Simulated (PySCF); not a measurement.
Species: C3HN3O.
SMILES with atom numbers: `[N:1]#[C:2][c:3]1[n:4][cH:5][n:6][o:7]1` (hydrogens: H8 on C5)

Computed with MP2 and CCSD/aug-cc-pVDZ in PySCF, restricted Hartree–Fock reference, frozen core, non-relativistic, gas phase, PBE0-D3(BJ)/def2-SVP geometry.

E(HF) = -352.36220 Eh.

**Question.** How large is the problem?

**Answer.** 170 basis functions and 48 electrons; 7 orbitals frozen, which leaves o = 17 correlated occupied and v = 146 virtual orbitals. That is o·v = 2482 singles and o·v(o·v + 1)/2 = 3081403 distinct closed-shell doubles amplitudes before symmetry; the costliest CCSD step grows as o²v⁴ = 1.3 × 10^11.

**Question.** What are the MP2 and CCSD correlation energies?

**Answer.** MP2 -1.0770 Eh and CCSD -1.0821 Eh, which gives totals of -353.43924 and -353.44426 Eh. That is 0.866 eV for each correlated electron at CCSD (2841 kJ/mol in all, 0.306 % of the total energy); MP2 gives 99.5 % of the CCSD value.

**Question.** What is the T1 diagnostic?

**Answer.** 0.0170, below the customary warning level of 0.02. It is the norm of the spatial-orbital singles amplitudes over the root of the number of correlated electrons, so the norm is 0.099.

**Question.** How does correlation change the dipole moment?

**Answer.** HF gives 2.73 D and CCSD (unrelaxed density) 2.54 D, a change of -0.19 D; the two vectors are 6° apart.

Connected triples and the basis-set limit are missing.

Time and hardware: the PySCF run behind this (8 atoms in its input) took 11 min of wall time on one thread of Arm Neoverse V2, with a peak memory of 3 GiB. The host was shared with other jobs.
